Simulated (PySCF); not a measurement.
## Ionisation energy of Np⁸³⁺ by level of theory

Np⁸³⁺ [Ne] (1S) → Np⁸⁴⁺ [He] 2s2 2p5 (2P), as a difference of total energies. All numbers are calculated (PySCF 2.14, scalar relativity by spin-free X2C-1e, in an even-tempered Gaussian basis (18 s from 71 bohr⁻², ratio 2.2; 13 p from 93 bohr⁻², ratio 2.2; 5 d from 360 bohr⁻², ratio 2.4; 5 f from 530 bohr⁻², ratio 2.4; 4 g from 800 bohr⁻², ratio 2.4)). Correlated levels: nothing frozen; virtual orbitals above 40 to 60 times the deepest correlated orbital energy dropped. The calculations carry no spin-orbit coupling.

```json
{"method": "UHF", "ionisation energy (eV)": "27080.4"}
{"method": "LDA", "ionisation energy (eV)": "27070.4"}
{"method": "PBE", "ionisation energy (eV)": "27073.6"}
{"method": "PBE0", "ionisation energy (eV)": "27075.8"}
{"method": "r2SCAN", "ionisation energy (eV)": "27082.1"}
{"method": "PBEsol", "ionisation energy (eV)": "27070.8"}
{"method": "TPSS", "ionisation energy (eV)": "27074.2"}
{"method": "MP2 (all electrons)", "ionisation energy (eV)": "27082.5"}
{"method": "SCS-MP2 (all electrons)", "ionisation energy (eV)": "27082.3"}
```

Q: How much does correlation contribute at MP2 (all electrons)?

A: 27082.5 − (27080.4) = 2.1 eV, measured against UHF.

A first-order spin-orbit estimate (lowest level to lowest level, LS coupling) adds -1206.7 eV.

For this ion Breit and QED terms and the two-electron picture change, all absent here, outweigh the differences among the correlated methods.

For comparison: 25870 ± 190 eV (theoretical estimate listed by NIST; NIST Atomic Spectra Database, ionization energies).
